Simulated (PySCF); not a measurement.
PySCF was given this input:
```python
from pyscf import gto, scf, dft

mol = gto.M(
    atom='''
Si   -0.02306863   -0.00441753    1.20707901
Br    0.95296278   -1.45162520   -0.22860751
Br   -0.94373533    1.45339221   -0.25422409
''',
    basis='aug-cc-pvdz',
    verbose=4,
)

mf = dft.UKS(mol)
mf.xc = 'pbe'
mf = mf.density_fit(auxbasis='def2-universal-jkfit')
mf.kernel()
```

Task: What does this run give for the HOMO energy, nuclear repulsion energy, dipole moment, Mulliken (on the basis functions themselves) charges in atom order, number of basis functions?

Result: 
```json
{
  "HOMO energy": "-6.63 eV",
  "nuclear_repulsion_energy": "416.2934 Eh",
  "dipole_moment": "0.84 D",
  "Mulliken (on the basis functions themselves) charges in atom order": "Si1 0.37, Br2 -0.18, Br3 -0.18",
  "number_of_basis_functions": "99"
}
```

Task: Roughly what does it cost on one core?

Result: very roughly 11 core-seconds.
